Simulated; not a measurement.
Consider the isomerisation: `[CH3][GeH]([NH2])[OH]` → `OC[NH][GeH3]`.

Isolated molecules relaxed with PBE0-D4/def2-TZVP; ΔE leaves out vibrations. CCSD(T)/CBS adds triple-zeta CCSD(T) − MP2 to the extrapolated MP2 energy (def2 sets, frozen cores). Functionals use def2-TZVPP. For Ge outer-core shells are correlated without core-valence functions, which leaves a few kJ/mol of doubt a bond. Scalar relativity is left out up to krypton. Each species was taken in one conformer, which may not be the lowest.

```csv
level,ΔE (kJ/mol)
ωB97X-V,169.3
PBE,164.9
CCSD/def2-TZVPP,178.7
CCSD/CBS(def2),181.3
```

Q: What does CCSD(T)/CBS give? (Estimate.)

A: The calculation gave: +181.5 kJ/mol. The listed levels differ from it by -12.2, -16.6, -2.8, -0.2 kJ/mol.

Largest T1 diagnostic among the species: 0.011.

From PBE to PBE0 (25 % exact exchange), in def2-TZVPP and without D4, ΔE moves by +3.5 kJ/mol. In def2-TZVPP, CCSD(T) changes the Hartree–Fock value by +7.0 kJ/mol (the triples alone add +0.2 kJ/mol) and MP2 changes it by +18.3 kJ/mol.

CCSD(T)/CBS has its own doubt, a few kJ/mol and more with outer-core shells, so smaller differences from it don't rank the levels.

Wall-clock times of runs on species here (11 atoms): PBE0-D4/def2-TZVPP single point (2 runs), 1.9 to 3 s each; CCSD(T)/def2-TZVPP single point (2 runs), 74 s to 3.1 min each. They ran on 4 threads of Arm Neoverse V1 or Intel Xeon Platinum 8581C. The hosts were shared, and the program was a development build.
